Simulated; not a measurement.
Program: an electronic-structure code. Geometries: PBE0-D4/def2-TZVP. ΔE: electronic, gas phase. CCSD(T)/CBS adds triple-zeta CCSD(T) − MP2 to the extrapolated MP2 energy (def2 sets, frozen cores). This one scheme is used for every species. Functionals use def2-TZVPP. Elements past krypton have def2 core potentials. For Te outer-core shells are correlated without core-valence functions, which leaves a few kJ/mol of doubt a bond. Each species was taken in one conformer, which may not be the lowest.

`[SiH3][TeH]` + `BNC` → `BNC[TeH]` + SiH₄  (formal exchange of groups at a Te–Si bond)

```
      species  ωB97X-V energy (Eh)
`[SiH3][TeH]`           -559.87448
        `BNC`           -121.35209
   `BNC[TeH]`           -389.35101
         SiH₄           -291.84038
```

Task: Work out ΔE.

Result: ΔE = (-389.35101) + (-291.84038) − (-559.87448) − (-121.35209) = 0.03518 Eh = +92.4 kJ/mol. CCSD(T)/CBS gives +89.3 kJ/mol.

Largest T1 diagnostic among the species: 0.012.

The D4 term adds −4.1 kJ/mol with B3LYP and −2.3 kJ/mol with PBE0; it sums over pairs of atoms, weighted by their polarisabilities, and B3LYP, whose exchange is more repulsive, gets the larger term. From PBE to PBE0 (25 % exact exchange), in def2-TZVPP and without D4, ΔE moves by +5.8 kJ/mol. In def2-TZVPP, CCSD(T) changes the Hartree–Fock value by −14.8 kJ/mol (the triples alone add −3.1 kJ/mol) and MP2 changes it by −13.2 kJ/mol.

B3LYP here is the variant with VWN-RPA as its local correlation; programs differ in this.

Wall times of runs on species here (5 to 10 atoms): PBE0-D4/def2-TZVPP single point (4 runs), 0.45 to 2.6 s each; wB97X-V/def2-TZVPP single point (4 runs), 1.9 to 7.5 s each; CCSD(T)/def2-TZVPP single point (4 runs), 1 s to 2.5 min each; PBE0-D4/def2-TZVP vibrational analysis (3 runs), 9 to 53 s each. They ran on 2 to 4 threads of Arm Neoverse V1 or Arm Neoverse V2 (where recorded). Some hosts were shared with other jobs. The program was a development build.
